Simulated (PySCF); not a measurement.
Ligand exchange on a metal centre used in film growth or etching (Mo OH-CH3). Gas-phase values, no solvent. One relaxed conformer stands for each flexible species; it need not be the lowest.

Quantity: redistribution energy (mixed species minus the weighted end members), in kcal/mol.

A: 1 of 6 OH replaced by CH3: [Mo(OH)5(CH3)]
B: 5 of 6 OH replaced by CH3: [Mo(OH)(CH3)5]
C: 2 of 6 OH replaced by CH3: [Mo(OH)4(CH3)2]
D: 3 of 6 OH replaced by CH3: [Mo(OH)3(CH3)3]
E: 4 of 6 OH replaced by CH3: [Mo(OH)2(CH3)4]

Problem. Put the candidates in order of redistribution energy (mixed species minus the weighted end members), lowest first, for B3LYP/6-311+G** (LANL2DZ on Mo) // BP86-D3(BJ)/def2-SVP (PySCF).

Solution. E (-9.48 kcal/mol), D (-8.11 kcal/mol), B (-6.74 kcal/mol), A (-6.07 kcal/mol), C (-3.31 kcal/mol)
